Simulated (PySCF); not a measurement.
## Level dependence for [PdCl6]2-, [Cl6Pd]2-

Cartesian coordinates in Å; atom numbers follow the order of the lines, from 1:
```xyz
7

Pd    0.000   -0.001    0.000
Cl   -0.019   -0.011    2.324
Cl    0.020    0.010   -2.325
Cl    2.324    0.004    0.020
Cl   -2.326    0.004   -0.022
Cl   -0.008    2.322    0.011
Cl    0.009   -2.328   -0.008
```

Total charge -2.

Two-component X2C with spin–orbit coupling, PySCF, GFN2-xTB geometry. At PBE0/x2c-SVPall-2c (x2c-SVPall-2c with free s on Pd), spin–orbit X2C, in dichloromethane: σ(Pd, atom 1), ppm = -1584.

How do these values move with PBE0/x2c-SVPall-2c (x2c-SVPall-2c with free s on Pd), spin–orbit X2C, in water; PBE0/x2c-SVPall-2c (x2c-SVPall-2c with free s on Pd), spin–orbit X2C?

## Answers


| level | σ(Pd, atom 1), ppm | basis functions |
| --- | --- | --- |
| PBE0/x2c-SVPall-2c (x2c-SVPall-2c with free s on Pd), spin–orbit X2C, in water | -1551 | 205 |
| PBE0/x2c-SVPall-2c (x2c-SVPall-2c with free s on Pd), spin–orbit X2C | -1732 | 205 |

σ(Pd, atom 1), ppm: from -1732 (PBE0/x2c-SVPall-2c (x2c-SVPall-2c with free s on Pd), spin–orbit X2C) to -1551 (PBE0/x2c-SVPall-2c (x2c-SVPall-2c with free s on Pd), spin–orbit X2C, in water).

Cost: 3 timed runs behind this (inputs of 7 atoms) needed 7.2 to 9.4 min of wall time each, on one thread of Arm Neoverse V2. The hosts were shared with other jobs, which can slow a run.
